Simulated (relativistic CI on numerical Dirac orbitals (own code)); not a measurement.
# Line list: Forbidden lines, Mc4+

Computed by Dirac-Coulomb-Breit CI, separate exchange-only KLI orbitals for each configuration, model QED (radiative potential, 1s self-energy scaled to tabulated hydrogen-like ionisation energies up to Z = 110 and extrapolated), valence Slater integrals scaled by 0.85, P86 correlation energy added to each configuration (own radial code, finite nucleus).

Configurations in the expansion (outside the closed core [Rn] 5f14): 6d10 7s, 6d9 7s2, 6d10 7p, 6d10 7d, 6d9 7s 7p, 6d9 7s 6f, 6d10 7f, 6d10 8s, 6d10 6f, 6d10 8p, 6d9 7s 8s, 6d9 7s 7d, 6d10 9s, 6d9 7s 8p, 6d10 8d, 6d10 9p, 6d10 5g, 6d10 10s, 6d9 7s 9s, 6d10 9d, 6d10 8f, 6d9 7s 8d. Double excitations out of closed p, d and f shells are left out; levels of such configurations are missing from the list, as are those of other unlisted configurations, and high levels can miss mixing partners.

| λ vac (Å) | Lower | Upper | Type | A (s⁻¹) | log gf |
| --- | --- | --- | --- | --- | --- |
| 537.91 | 6d9 7s 7p 4F°_7/2 [6] | 6d9 7s 6f 4H°_11/2 [58] | E2 | 1.45e+05 | -4.12 |
| 852.39 | 6d9 7s 7p 2F°_7/2 [25] | 6d9 7s 6f 2H°_11/2 [122] | E2 | 3.47e+04 | -4.34 |
| 855.44 | 6d9 7s 7p 4F°_9/2 [14] | 6d9 7s 6f 4H°_13/2 [51] | E2 | 3.67e+04 | -4.25 |
| 1286.5 | 6d10 7s 2S_1/2 [1] | 6d9 7s2 2D_3/2 [3] | E2 | 3.60e+02 | -6.45 |
| 1300.1 | 6d9 7s 7p 4P°_5/2 [5] | 6d9 7s 7p 4F°_9/2 [14] | E2 | 1.36e+03 | -5.46 |
| 1515.2 | 6d9 7s 7p 4F°_7/2 [6] | 6d9 7s 7p 4F°_9/2 [14] | E2 | 3.36e+02 | -5.94 |
| 1515.2 | 6d9 7s 7p 4F°_7/2 [6] | 6d9 7s 7p 4F°_9/2 [14] | M1 | 2.76e+03 | -5.02 |
| 2491.1 | 6d10 7s 2S_1/2 [1] | 6d9 7s2 2D_5/2 [2] | E2 | 1.68e+01 | -7.03 |
| 2660.3 | 6d9 7s2 2D_5/2 [2] | 6d9 7s2 2D_3/2 [3] | M1 | 8.49e+02 | -5.44 |

Terms are leading LS components. Brackets give the number of a level in order of energy, since labels repeat. The list gives strong lines, with weight on those to low levels. Levels whose partners in the same complex of configurations lie outside the list can be far off, and so can their lines. Rates are taken at the computed energies, electric ones in the length gauge.

At this charge configurations can still be misplaced by up to about 7 % of their energy. Levels and lines within the n = 5 or 6 shells can be off by up to 10 % or somewhat more, and those that change n by about 2 %, since core polarisation is missing.

Task: From the table, what is the radiative lifetime of 6d9 7s 7p 4F°_9/2?

Result: The listed rates from this level add up to about 4.46e+03 s⁻¹, 98 % of its decay; with all channels τ = 2.20e-04 s.

LS names give the leading component of a level, which can be under half, so a name can repeat, a term be missing and a line seem to break the LS rules.

Time and hardware: the calculation behind this took 3.8 s of wall time on one thread of Arm Neoverse V1. The host was shared, so the time is rough.
